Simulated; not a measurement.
Values are calculated unless marked as measured or tabulated.
Er+, 67 electrons, occupied as [Xe] 4f12 6s1 (the NIST ground configuration).

Code: a radial shooting solver on a logarithmic mesh with Libxc functionals. Model: scalar-relativistic Kohn-Sham, PBE, spin-polarised, spherical densities, finite nucleus; open shells are filled with parallel spins first (spin-orbit coupling, left out, can overturn this in heavy ions); Fermi nuclear charge, rms radius 5.2516 fm.

Energy parts (hartree):
total: -13084.8359
kinetic: 14183.2950
electron-nucleus: -32094.8125
Hartree: 5104.1879
exchange-correlation: -277.5063

Orbitals (lengths in bohr, moments of r in powers of bohr; <r^-3> diverges for s and p1/2):
| orbital | occ. | eigenvalue (hartree) | <r> | <r^-3> |
|---|---|---|---|---|
| 1s up | 1 | -2108.256 | 0.02037 | - |
| 1s down | 1 | -2108.256 | 0.02037 | - |
| 2s up | 1 | -354.3919 | 0.08647 | - |
| 2s down | 1 | -354.3910 | 0.08647 | - |
| 2p up | 3 | -313.5123 | 0.07672 | 14320 |
| 2p down | 3 | -313.5115 | 0.07672 | 14320 |
| 3s up | 1 | -79.60413 | 0.2254 | - |
| 3s down | 1 | -79.57308 | 0.2253 | - |
| 3p up | 3 | -67.16462 | 0.2245 | 3085 |
| 3p down | 3 | -67.13361 | 0.2245 | 3087 |
| 3d up | 5 | -51.58123 | 0.2038 | 409.4 |
| 3d down | 5 | -51.55756 | 0.2037 | 409.6 |
| 4s up | 1 | -15.92109 | 0.5082 | - |
| 4s down | 1 | -15.85550 | 0.5082 | - |
| 4p up | 3 | -11.82932 | 0.5390 | 695.8 |
| 4p down | 3 | -11.76467 | 0.5391 | 695.3 |
| 4d up | 5 | -6.34590 | 0.5837 | 77.52 |
| 4d down | 5 | -6.28214 | 0.5840 | 77.41 |
| 4f up | 7 | -0.38211 | 0.8208 | 10.64 |
| 4f down | 5 | -0.32535 | 0.8345 | 10.49 |
| 5s up | 1 | -2.16408 | 1.251 | - |
| 5s down | 1 | -2.13043 | 1.255 | - |
| 5p up | 3 | -1.22491 | 1.492 | 85.70 |
| 5p down | 3 | -1.19769 | 1.495 | 84.63 |
| 5d up | 0 | -0.25636 | 2.797 | 2.766 |
| 5d down | 0 | -0.22795 | 2.724 | 2.889 |
| 6s up | 1 | -0.34629 | 3.601 | - |
| 6s down | 0 | -0.31102 | 3.556 | - |
| 6p up | 0 | -0.21206 | 4.686 | 7.068 |
| 6p down | 0 | -0.17260 | 4.677 | 7.338 |

The highest occupied level is 4f down at -8.853 eV. Summed over all electrons, <r^2> = 52.32 bohr^2, which gives a Langevin (diamagnetic) susceptibility term of -41.4 x 10^-6 cm^3/mol. Spin moment in Bohr magnetons: 3. The spin density at the nucleus is 42.00 e/bohr^3 (1s 0.15, 2s -0.38, 3s -6.30, 4s 1.55, 5s 5.04, 6s 41.92). The electron density at the nucleus is 9.197e+05 e/bohr^3 (large components only). For comparison, the ionisation energy in NIST's Atomic Spectra Database is 11.92 eV (semi-empirical). In exact Kohn-Sham theory the highest level is minus the ionisation energy, but local and semilocal functionals leave it too shallow, through self-interaction and a potential that decays too fast; potentials with the right tail come closer.

The calculation behind this took 0.35 s of wall time on one thread (processor not recorded).
